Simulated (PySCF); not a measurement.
Isomers of C3H6CuNS (singlet state), mass 150.952 u with the commonest isotopes. Method: PySCF, PBE0-D3(BJ)/def2-SVP geometry optimisation, gas phase. One conformer each, none proved a minimum here; rigid rotors.

Task: Order these by dipole moment, largest first.
A. Cu(NCMe)(SMe) (`CC#[N]->[Cu][S]C`)
B. `C[S](C)->[Cu][C]#N` (Cu(SMe2)(CN))
C. Cu(CNMe)(SMe) (`C[N+]#[C-]->[Cu][S]C`)

Result: B (10.55 D), A (10.32 D), C (9.46 D).

Task: Order these by rotational constant A, largest first.
A. `C[S](C)->[Cu][C]#N` (Cu(SMe2)(CN))
B. `C[N+]#[C-]->[Cu][S]C` (Cu(CNMe)(SMe))
C. `CC#[N]->[Cu][S]C` (Cu(NCMe)(SMe))

Result: C (12240 MHz), B (11877 MHz), A (5692 MHz).

```tsv
SMILES	point group	Ia (u·Å²)	Ib (u·Å²)	Ic (u·Å²)	κ	μa (D)	μb (D)	μc (D)
C[S](C)->[Cu][C]#N	Cs	88.79	523.74	565.68	-0.97	10.53	0.00	0.55
C[N+]#[C-]->[Cu][S]C	Cs	42.55	728.37	764.46	-0.99	9.25	1.94	0.00
CC#[N]->[Cu][S]C	near Cs	41.29	727.48	762.31	-0.99	10.13	1.97	0.00
```

Timing: 3 timed runs behind this (PBE0-D3(BJ)/def2-SVP geometry optimisation; inputs of 12 atoms) took 69 to 83 s of wall time each, on one thread of Arm Neoverse V1 or Intel Xeon 6975P-C. The hosts were shared with other jobs.
